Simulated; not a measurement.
Consider the silylene formation by 1,1-elimination: `O[SiH2][SiH2]O[SiH3]` → `O[SiH]` + `[SiH3]O[SiH3]`.

Computed with an electronic-structure code on PBE0-D4/def2-TZVP structures; ΔE is electronic, products minus reactants. CCSD(T)/CBS adds triple-zeta CCSD(T) − MP2 to the extrapolated MP2 energy (def2 sets, frozen cores). This one scheme is used for every species. DFT in def2-TZVPP. B3LYP here is the variant with VWN-RPA as its local correlation; programs differ in this. One conformer a species, not always the lowest.

CCSD(T)/CBS gives +168.5 kJ/mol.

Question: Another level gave +156.1 kJ/mol. Which?
A. PBE0-D4/def2-TZVPP
B. BHLYP-D4/def2-TZVPP
C. BLYP-D4/def2-TZVPP
D. B3LYP-D4/def2-TZVPP

Answer: C. BLYP-D4 156.1, BHLYP-D4 176.7, B3LYP-D4 166.6, PBE0-D4 187.7 kJ/mol.

Question: What do rigid-rotor, harmonic-oscillator terms from PBE0-D4/def2-TZVP frequencies (298.15 K, 1 bar) make of the CCSD(T)/CBS value? (Estimate.)

Answer: Computed: ΔZPE = -8.0 kJ/mol, ΔH = +162.2 kJ/mol, ΔS = 159 J/(mol·K), ΔG = +114.9 kJ/mol. Modes under 50 cm⁻¹ make the entropy rough.

Largest T1 diagnostic among the species: 0.016.

The D4 term adds +18.3 kJ/mol with B3LYP and +10.4 kJ/mol with PBE0; it sums over pairs of atoms, weighted by their polarisabilities, and B3LYP, whose exchange is more repulsive, gets the larger term. In def2-TZVPP, CCSD(T) changes the Hartree–Fock value by +13.9 kJ/mol (the triples alone add +3.1 kJ/mol) and MP2 by +23.8 kJ/mol. From BLYP to BHLYP (50 % exact exchange), in def2-TZVPP and without D4, ΔE moves by +26.8 kJ/mol.

Wall-clock times of runs on species here (4 to 13 atoms): BLYP-D4/def2-TZVPP single point (3 runs), 0.3 to 3.3 s each; PBE0-D4/def2-TZVPP single point (3 runs), 0.3 to 4.9 s each; PBE0-D4/def2-TZVP relaxation (3 runs), 2.1 s to 3.7 min each; PBE0-D4/def2-TZVP vibrational analysis (3 runs), 6 s to 4 min each. They ran on 4 threads of Arm Neoverse V1 or Arm Neoverse V2. The hosts were shared with other jobs. The program was a development build.
